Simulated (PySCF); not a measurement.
PySCF input file for Al(H)3(SH2) (AlH5S), SMILES S.[AlH3] (of its parts, which are bonded in the computed structure), neutral, multiplicity 1, PBE0-D3(BJ)/def2-TZVP. Geometry optimised at PBE0-D3(BJ)/def2-TZVP.

```python
import numpy as np
from pyscf import gto, scf, dft, df
from pyscf.hessian import thermo

mol = gto.M(
    atom='''
    Al   -1.33720906   -0.00821762   -0.00000000
    H    -1.52447825    0.77783948    1.37549284
    H    -1.52447825    0.77783943   -1.37549287
    H    -1.50870339   -1.59562058    0.00000004
    S     1.19412382    0.10808730   -0.00000000
    H     1.41769821   -0.79131301    0.97351959
    H     1.41769821   -0.79131305   -0.97351957
    ''',
    basis='def2-TZVP',
    charge=0,
    spin=0,
    max_memory=1600,
    verbose=3,
)
mf = dft.RKS(mol, xc='pbe0').density_fit(auxbasis='def2-universal-jkfit')
mf.disp = 'd3bj'
mf.grids.level = 3
mf.conv_tol = 1e-11
mf.max_cycle = 100
mf.kernel()

# [left out here: the lines that compute and print the analytic Hessian (its translational invariance restored by hand, since the grid's response is missing), thermochemistry and intensities]
```

Log of the run:

```
converged SCF energy = -643.367199924412

WARN: DFTD3 does not support analytical Hessian, using finite difference


WARN: Mole.unit (angstrom) is changed to Bohr

Mode                                 0                   1                   2
Irrep
Freq [cm^-1]                      130.3140            234.7710            285.6809
Reduced mass [au]                   1.0259             12.6623              1.0192
Force const [Dyne/A]                0.0103              0.4112              0.0490
Char temp [K]                     187.4928            337.7831            411.0312
Normal mode                   x     y     z       x     y     z       x     y     z
       0  Al                -0.00 -0.00 -0.00   -0.13 -0.00  0.00   -0.00  0.00 -0.02
       1   H                 0.12 -0.27  0.17   -0.15 -0.02  0.00    0.51  0.05  0.04
       2   H                -0.12  0.27  0.17   -0.15 -0.02 -0.00   -0.51 -0.05  0.04
       3   H                -0.00  0.00 -0.30   -0.01 -0.01  0.00    0.00 -0.00  0.17
       4   S                 0.00  0.00 -0.02    0.12  0.00  0.00    0.00  0.00  0.01
       5   H                -0.08  0.42  0.38    0.04 -0.02 -0.00   -0.43 -0.14 -0.02
       6   H                 0.08 -0.42  0.38    0.04 -0.02  0.00    0.43  0.14 -0.02
Mode                                 3                   4                   5
Irrep
Freq [cm^-1]                      320.8465            528.0520            590.3136
Reduced mass [au]                   1.0334              1.1067              1.0675
Force const [Dyne/A]                0.0627              0.1818              0.2192
Char temp [K]                     461.6267            759.7493            849.3298
Normal mode                   x     y     z       x     y     z       x     y     z
       0  Al                 0.02  0.02  0.00    0.00 -0.03 -0.00    0.00 -0.00  0.03
       1   H                -0.28 -0.08  0.01    0.25  0.01  0.01   -0.43 -0.04 -0.01
       2   H                -0.28 -0.08 -0.01    0.25  0.01 -0.01    0.43  0.04 -0.01
       3   H                 0.57 -0.05 -0.00   -0.56  0.03 -0.00   -0.00 -0.00  0.02
       4   S                 0.01  0.00 -0.00    0.03  0.03 -0.00    0.00  0.00 -0.03
       5   H                -0.47 -0.13 -0.01   -0.47 -0.11 -0.01   -0.52 -0.06  0.04
       6   H                -0.47 -0.13  0.01   -0.47 -0.11  0.01    0.52  0.06  0.04
Mode                                 6                   7                   8
Irrep
Freq [cm^-1]                      720.5972            761.8511            768.6710
Reduced mass [au]                   1.0858              1.0594              1.0604
Force const [Dyne/A]                0.3322              0.3623              0.3692
Char temp [K]                    1036.7790           1096.1342           1105.9464
Normal mode                   x     y     z       x     y     z       x     y     z
       0  Al                 0.05 -0.00  0.00   -0.00 -0.04 -0.00    0.00  0.00 -0.04
       1   H                -0.55 -0.00 -0.08   -0.02  0.58 -0.35   -0.07 -0.36  0.17
       2   H                -0.55 -0.00  0.08   -0.02  0.58  0.35    0.07  0.36  0.17
       3   H                -0.54  0.06 -0.00    0.12 -0.04  0.00   -0.00  0.00  0.78
       4   S                 0.01 -0.00  0.00    0.00  0.00  0.00    0.00 -0.00  0.00
       5   H                 0.03  0.01  0.01   -0.04 -0.02 -0.01    0.06  0.01 -0.00
       6   H                 0.03  0.01 -0.01   -0.04 -0.02  0.01   -0.06 -0.01 -0.00
Mode                                 9                  10                  11
Irrep
Freq [cm^-1]                     1199.5125           1876.3890           1882.6017
Reduced mass [au]                   1.0384              1.0541              1.0585
Force const [Dyne/A]                0.8803              2.1867              2.2103
Char temp [K]                    1725.8314           2699.7060           2708.6446
Normal mode                   x     y     z       x     y     z       x     y     z
       0  Al                -0.00 -0.00  0.00    0.00  0.04 -0.00   -0.00  0.00 -0.04
       1   H                 0.01  0.01 -0.01    0.03 -0.09 -0.19   -0.09  0.35  0.59
       2   H                 0.01  0.01  0.01    0.03 -0.09  0.19    0.09 -0.35  0.59
       3   H                 0.00 -0.00 -0.00   -0.10 -0.92 -0.00    0.00  0.00 -0.02
       4   S                 0.01 -0.03 -0.00   -0.00  0.00  0.00   -0.00 -0.00 -0.00
       5   H                -0.15  0.48  0.48    0.00  0.00 -0.00    0.00  0.00 -0.00
       6   H                -0.15  0.48 -0.48    0.00  0.00  0.00   -0.00 -0.00 -0.00
Mode                                12                  13                  14
Irrep
Freq [cm^-1]                     1887.0660           2708.2275           2721.3143
Reduced mass [au]                   1.0129              1.0357              1.0400
Force const [Dyne/A]                2.1251              4.4756              4.5379
Char temp [K]                    2715.0678           3896.5364           3915.3654
Normal mode                   x     y     z       x     y     z       x     y     z
       0  Al                -0.01  0.01  0.00   -0.00  0.00 -0.00   -0.00  0.00  0.00
       1   H                 0.08 -0.32 -0.58    0.00 -0.00 -0.00   -0.00 -0.00 -0.00
       2   H                 0.08 -0.32  0.58    0.00 -0.00  0.00    0.00  0.00 -0.00
       3   H                 0.03  0.32  0.00    0.00 -0.00 -0.00    0.00 -0.00 -0.00
       4   S                -0.00 -0.00  0.00   -0.01  0.03 -0.00   -0.00  0.00  0.03
       5   H                -0.00  0.00 -0.00    0.11 -0.45  0.51   -0.11  0.46 -0.50
       6   H                -0.00  0.00  0.00    0.11 -0.45 -0.51    0.11 -0.46 -0.50
temperature 298.1500 [K]
pressure 101325.00 [Pa]
Rotational constants [GHz] 45.69036 4.57877 4.56270
Symmetry number 1
Zero-point energy (ZPE) 0.03785 [Eh]   99386.996 [J/mol]
                           tot       elec      trans        rot        vib
Entropy [J/mol/K]       297.820      0.000    160.630     97.638     39.551
Cv [J/mol/K]             74.135      0.000     12.472     12.472     49.192
Cp [J/mol/K]             82.449      0.000     20.786     12.472     49.192
Internal energy [J/mol]                      3718.434   3718.434 106453.746
Internal energy [Eh]   -643.32382  -643.36720
Enthalpy [J/mol]                             6197.391   3718.434 106453.746
Enthalpy [Eh]          -643.32288
Gibbs free energy [J/mol]                  -41694.444 -25392.474  94661.542
Gibbs free energy [Eh] -643.35670
static polarisability / bohr^3: [[60.268 -0.795 -0.   ]
 [-0.791 48.67   0.   ]
 [ 0.     0.    49.674]]
largest difference of analytic and finite-field dipole derivatives / e: 0.0023499019304642488
mode   freq/cm-1   IR/(km/mol)   Raman/(A^4/amu)   depolarisation
   1      130.31         7.586             0.190            0.750
   2      234.77        12.916             0.991            0.091
   3      285.68        13.354             0.067            0.750
   4      320.85         7.167             2.674            0.344
   5      528.05         6.271             6.676            0.749
   6      590.31         0.394            10.352            0.750
   7      720.60       549.838             0.501            0.219
   8      761.85       174.034            10.230            0.736
   9      768.67       169.651             8.750            0.750
  10     1199.51         0.460            10.303            0.719
  11     1876.39       266.665            75.991            0.426
  12     1882.60       275.819            60.643            0.750
  13     1887.07        50.713           304.153            0.022
  14     2708.23         9.104           121.586            0.064
  15     2721.31         8.297            67.397            0.750
max |gradient| / (hartree/bohr): 3.288133613935258e-05
APT charges: [ 1.1133 -0.3913 -0.3913 -0.3973 -0.1046  0.0856  0.0856]
```

Self-consistency was reached.
